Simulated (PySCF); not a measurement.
Gas-phase reaction: 4 Zn + 3 C4H8 (1-butene) → 4 ZnCH3 + 2 C4H6 (butadiene)

Energies from PySCF, thermal terms from the rigid-rotor harmonic-oscillator model, ideal gas at 1 bar. † marks an energy on the PBE0/def2-TZVP geometry and frequencies. MP2 freezes the core. Open shells (unrestricted): ZnCH3 (multiplicity 2); the rest are closed-shell singlets. Zn: all electrons, no relativistic terms. ZnCH3: computed as isolated molecules; such fragments, hydroxides, amides, oligomers or adducts are transient or little studied in the gas. MP2 isn't extrapolated to the basis-set limit.

MP2/def2-SVP† gives ΔH°(298 K) = 507 kJ.

Question: What do HF/def2-TZVP†, M06-2X/def2-TZVP†, BLYP/def2-TZVP† give?

Answer: HF/def2-TZVP†: 449 kJ; M06-2X/def2-TZVP†: 521 kJ; BLYP/def2-TZVP†: 519 kJ. For scale, ΔH°(298 K) is 507 kJ at this level, 543 kJ at ωB97M-V/def2-TZVP†, and runs from 332 to 573 kJ over the 19 levels computed.
